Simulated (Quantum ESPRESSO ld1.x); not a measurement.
Species: Pa XIX. Configuration: [Xe] 4f14 5d5 (the NIST ground configuration). Method: scalar-relativistic Kohn-Sham, LDA (Slater exchange, VWN5 correlation), spin-polarised, spherical densities, point nucleus; open shells are filled with parallel spins first; computed with ld1.x of Quantum ESPRESSO 7.5.

Unscreened Slater integrals over Kohn-Sham orbitals (cm^-1). They are taken over the spin-up orbitals.

integral    value
F0(5d,5d)  240740
F2(5d,5d)  128790
F4(5d,5d)   88824
F0(5d,5p)  253190
F2(5d,5p)  134290
G1(5d,5p)  168290
G3(5d,5p)  107130
F0(5d,5s)  262950
G2(5d,5s)  120870
F0(5d,4f)  301220
F2(5d,4f)   87375
F4(5d,4f)   43698
G1(5d,4f)   25600
G3(5d,4f)   27060
G5(5d,4f)   22693
F0(5p,5p)  268670
F2(5p,5p)  145540
F0(5p,5s)  281190
G1(5p,5s)  187660
F0(5p,4f)  329030
F2(5p,4f)  105750
G2(5p,4f)   33333
G4(5p,4f)   30671
F0(5s,5s)  296600
F0(5s,4f)  356470
G3(5s,4f)   42248
F0(4f,4f)  555570
F2(4f,4f)  286470
F4(4f,4f)  184950
F6(4f,4f)  134660

Derived for the open shells (J is the average intra-shell exchange parameter used in DFT+U). 5d: Racah B = F2/49 - 5 F4/441 = 1621 cm^-1, C = 35 F4/441 = 7050 cm^-1, C/B = 4.35, F4/F2 = 0.690, J = (F2 + F4)/14 = 15540 cm^-1.

The run behind this needed 0.81 s of wall time on one thread (processor not recorded).
